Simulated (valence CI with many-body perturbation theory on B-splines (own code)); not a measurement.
E1 line list for Bk LXXXV

Method: configuration interaction combined with many-body perturbation theory (CI+MBPT): three valence electrons over a frozen Dirac-Fock core [Ne], radial functions for each j: 11 s, 11 p, 10 d, 8 f, 5 g, 2 h, with the one-electron correlation potential Σ1 (screened to all orders), the two-electron term Σ2, the three-electron term Σ3, Breit, model QED; selected single and double excitations, second order for the rest, scaled by the run's own slope (own B-spline code, finite nucleus).

No measured spectrum was set against this ion. As an estimate, large intervals hold to a few tenths of a per cent, small ones and those within an open d or f shell to about a per cent.

Lines 51 to 100 of 585 in falling wavelength, among levels below 53526 × 10³ cm⁻¹, chosen from the strongest by gf and those to the six lowest levels. Wavelengths and rates use the calculated energies. Electric multipoles are in the length gauge, E1 and E2 with the static RPA response of the core. Weak lines are less certain than strong ones. Lines between different terms over intervals too small for the method are left out, as are lines whose strength nearly cancels. The highest levels of a list are the least certain.

Levels are named by their leading jj configuration (3d3/2^4 stands for four electrons in 3d with j = 3/2), which in mixed levels can hold well under half, so a name can repeat and another be missing. Letters in brackets count levels of one name in rising energy.

| λ vac (nm) | Upper | Lower | A (s⁻¹) | S (a.u.) with core polarisation | S without |
| --- | --- | --- | --- | --- | --- |
| 2.331 | (3p3/2 3d5/2^2) J=5/2 [a] | (3p3/2^2 3d5/2) J=3/2 | 2.96e+11 | 1.11e-02 | 1.12e-02 |
| 2.259 | (3s 3p3/2 3d5/2) J=3/2 [a] | (3s 3p3/2^2) J=3/2 | 3.84e+11 | 8.75e-03 | 8.83e-03 |
| 2.241 | (3d5/2^3) J=3/2 | (3p3/2 3d5/2^2) J=3/2 [b] | 6.70e+11 | 1.49e-02 | 1.50e-02 |
| 2.240 | (3d5/2^3) J=9/2 | (3p3/2 3d5/2^2) J=7/2 [b] | 1.51e+12 | 8.40e-02 | 8.48e-02 |
| 2.239 | (3s 3d5/2^2) J=5/2 | (3s 3p3/2 3d5/2) J=3/2 [b] | 2.94e+11 | 9.79e-03 | 9.88e-03 |
| 2.222 | (3p1/2 3d3/2 3d5/2) J=7/2 [b] | (3s 3d3/2^2) J=5/2 | 2.15e+11 | 9.29e-03 | 9.37e-03 |
| 2.222 | (3p1/2 3d5/2^2) J=9/2 | (3s 3d3/2 3d5/2) J=7/2 [a] | 3.49e+11 | 1.89e-02 | 1.91e-02 |
| 2.221 | (3s 3d5/2^2) J=9/2 | (3s 3p3/2 3d5/2) J=7/2 [b] | 3.02e+11 | 1.64e-02 | 1.65e-02 |
| 2.220 | (3d3/2 3d5/2^2) J=7/2 [a] | (3p3/2 3d3/2 3d5/2) J=5/2 [c] | 6.06e+11 | 2.62e-02 | 2.64e-02 |
| 2.216 | (3s 3p1/2 3d5/2) J=5/2 [a] | (3s 3p1/2 3p3/2) J=3/2 [b] | 1.04e+09 | 3.34e-05 | 3.37e-05 |
| 2.203 | (3s 3d5/2^2) J=7/2 | (3s 3p3/2 3d5/2) J=5/2 [b] | 1.43e+12 | 6.02e-02 | 6.08e-02 |
| 2.190 | (3d3/2 3d5/2^2) J=9/2 | (3p3/2 3d3/2 3d5/2) J=7/2 [c] | 1.23e+12 | 6.38e-02 | 6.44e-02 |
| 2.187 | (3d3/2 3d5/2^2) J=7/2 [b] | (3p3/2 3d3/2 3d5/2) J=5/2 [d] | 6.28e+11 | 2.59e-02 | 2.62e-02 |
| 2.181 | (3d5/2^3) J=5/2 | (3p3/2 3d5/2^2) J=3/2 [b] | 1.16e+12 | 3.57e-02 | 3.60e-02 |
| 2.174 | (3p3/2 3d5/2^2) J=11/2 | (3p3/2^2 3d5/2) J=9/2 | 6.30e+11 | 3.83e-02 | 3.87e-02 |
| 2.173 | (3d3/2 3d5/2^2) J=11/2 | (3p3/2 3d3/2 3d5/2) J=9/2 [b] | 1.53e+12 | 9.32e-02 | 9.40e-02 |
| 2.171 | (3p1/2 3d3/2 3d5/2) J=5/2 [b] | (3p1/2 3p3/2 3d3/2) J=3/2 [c] | 3.16e+11 | 9.58e-03 | 9.66e-03 |
| 2.171 | (3s 3d5/2^2) J=3/2 | (3s 3p3/2 3d5/2) J=5/2 [b] | 3.51e+11 | 7.09e-03 | 7.16e-03 |
| 2.170 | (3s 3d3/2 3d5/2) J=3/2 [b] | (3s 3p3/2 3d3/2) J=1/2 [b] | 3.95e+11 | 7.98e-03 | 8.05e-03 |
| 2.168 | (3d5/2^3) J=3/2 | (3p3/2 3d5/2^2) J=3/2 [a] | 5.61e+11 | 1.13e-02 | 1.14e-02 |
| 2.168 | (3s 3d3/2 3d5/2) J=7/2 [b] | (3s 3p3/2 3d3/2) J=5/2 [c] | 9.43e+11 | 3.80e-02 | 3.83e-02 |
| 2.167 | (3d5/2^3) J=3/2 | (3p3/2 3d5/2^2) J=5/2 [b] | 3.57e+11 | 7.16e-03 | 7.23e-03 |
| 2.166 | (3s 3d3/2 3d5/2) J=5/2 [b] | (3s 3p3/2 3d3/2) J=5/2 [c] | 3.46e+11 | 1.04e-02 | 1.05e-02 |
| 2.162 | (3s 3d5/2^2) J=3/2 | (3s 3p3/2 3d5/2) J=3/2 [b] | 5.77e+11 | 1.15e-02 | 1.16e-02 |
| 2.162 | (3p1/2 3d3/2 3d5/2) J=7/2 [a] | (3p1/2 3p3/2 3d3/2) J=7/2 | 2.01e+11 | 8.00e-03 | 8.07e-03 |
| 2.158 | (3d3/2 3d5/2^2) J=5/2 [a] | (3p3/2 3d3/2 3d5/2) J=3/2 [b] | 1.11e+12 | 3.31e-02 | 3.34e-02 |
| 2.158 | (3p1/2 3d5/2^2) J=7/2 | (3p1/2 3p3/2 3d5/2) J=5/2 [b] | 1.28e+12 | 5.09e-02 | 5.14e-02 |
| 2.154 | (3p3/2 3d5/2^2) J=7/2 [b] | (3p3/2^2 3d5/2) J=5/2 [b] | 2.28e+12 | 8.98e-02 | 9.07e-02 |
| 2.152 | (3p1/2 3d5/2^2) J=5/2 | (3p1/2 3p3/2 3d5/2) J=3/2 [b] | 3.75e+11 | 1.11e-02 | 1.12e-02 |
| 2.148 | (3d3/2 3d5/2^2) J=5/2 [b] | (3p3/2 3d3/2 3d5/2) J=3/2 [c] | 6.31e+11 | 1.85e-02 | 1.87e-02 |
| 2.146 | (3p3/2 3d3/2 3d5/2) J=7/2 [b] | (3p3/2^2 3d3/2) J=7/2 | 5.83e+11 | 2.27e-02 | 2.30e-02 |
| 2.140 | (3p1/2 3d5/2^2) J=3/2 | (3p1/2 3p3/2 3d5/2) J=1/2 | 3.79e+11 | 7.34e-03 | 7.40e-03 |
| 2.139 | (3d3/2^2 3d5/2) J=5/2 [a] | (3p3/2 3d3/2^2) J=5/2 | 3.67e+11 | 1.06e-02 | 1.07e-02 |
| 2.139 | (3s 3p1/2 3d5/2) J=3/2 | (3s 3p1/2 3p3/2) J=1/2 | 8.56e+11 | 1.65e-02 | 1.67e-02 |
| 2.136 | (3d3/2 3d5/2^2) J=5/2 [a] | (3p3/2 3d3/2 3d5/2) J=5/2 [c] | 3.01e+11 | 8.70e-03 | 8.78e-03 |
| 2.132 | (3s 3p1/2 3d5/2) J=5/2 [a] | (3s 3p1/2 3p3/2) J=5/2 | 3.40e+10 | 9.74e-04 | 9.84e-04 |
| 2.130 | (3p1/2 3p3/2 3d5/2) J=3/2 [a] | (3p1/2 3p3/2^2) J=3/2 | 5.19e+11 | 9.90e-03 | 9.99e-03 |
| 2.129 | (3p3/2 3d3/2 3d5/2) J=3/2 [a] | (3p3/2^2 3d3/2) J=3/2 [a] | 4.00e+11 | 7.61e-03 | 7.68e-03 |
| 2.127 | (3d3/2 3d5/2^2) J=9/2 | (3p3/2 3d3/2 3d5/2) J=7/2 [b] | 1.30e+11 | 6.18e-03 | 6.24e-03 |
| 2.127 | (3p3/2 3d3/2 3d5/2) J=5/2 [b] | (3p3/2^2 3d3/2) J=3/2 [a] | 5.71e+11 | 1.63e-02 | 1.64e-02 |
| 2.125 | (3s 3d3/2 3d5/2) J=1/2 | (3s 3p3/2 3d3/2) J=1/2 [b] | 9.81e+11 | 9.29e-03 | 9.38e-03 |
| 2.123 | (3d3/2 3d5/2^2) J=7/2 [a] | (3p3/2 3d3/2 3d5/2) J=5/2 [b] | 3.09e+11 | 1.17e-02 | 1.18e-02 |
| 2.119 | (3d3/2 3d5/2^2) J=7/2 [a] | (3p3/2 3d3/2 3d5/2) J=5/2 [a] | 2.09e+11 | 7.84e-03 | 7.91e-03 |
| 2.118 | (3p3/2 3d3/2 3d5/2) J=3/2 [c] | (3p3/2^2 3d3/2) J=3/2 [b] | 7.95e+11 | 1.49e-02 | 1.50e-02 |
| 2.117 | (3p3/2 3d5/2^2) J=5/2 [b] | (3p3/2^2 3d5/2) J=3/2 | 7.24e+11 | 2.03e-02 | 2.05e-02 |
| 2.110 | (3d5/2^3) J=5/2 | (3p3/2 3d5/2^2) J=5/2 [b] | 1.38e+12 | 3.83e-02 | 3.87e-02 |
| 2.110 | (3s 3d3/2 3d5/2) J=5/2 [b] | (3s 3p3/2 3d3/2) J=3/2 [b] | 6.03e+11 | 1.68e-02 | 1.69e-02 |
| 2.110 | (3d3/2^2 3d5/2) J=3/2 | (3p3/2 3d3/2^2) J=1/2 | 3.74e+11 | 6.94e-03 | 7.01e-03 |
| 2.109 | (3d3/2 3d5/2^2) J=7/2 [b] | (3p3/2 3d3/2 3d5/2) J=9/2 [b] | 2.72e+11 | 1.01e-02 | 1.02e-02 |
| 2.109 | (3s 3d5/2^2) J=9/2 | (3s 3p3/2 3d5/2) J=7/2 [a] | 1.24e+12 | 5.75e-02 | 5.81e-02 |

Cost: the calculation behind this took 51 s (wall time) on one thread of Intel Xeon Platinum 8559C (Emerald Rapids). The host was shared, so the time is rough.
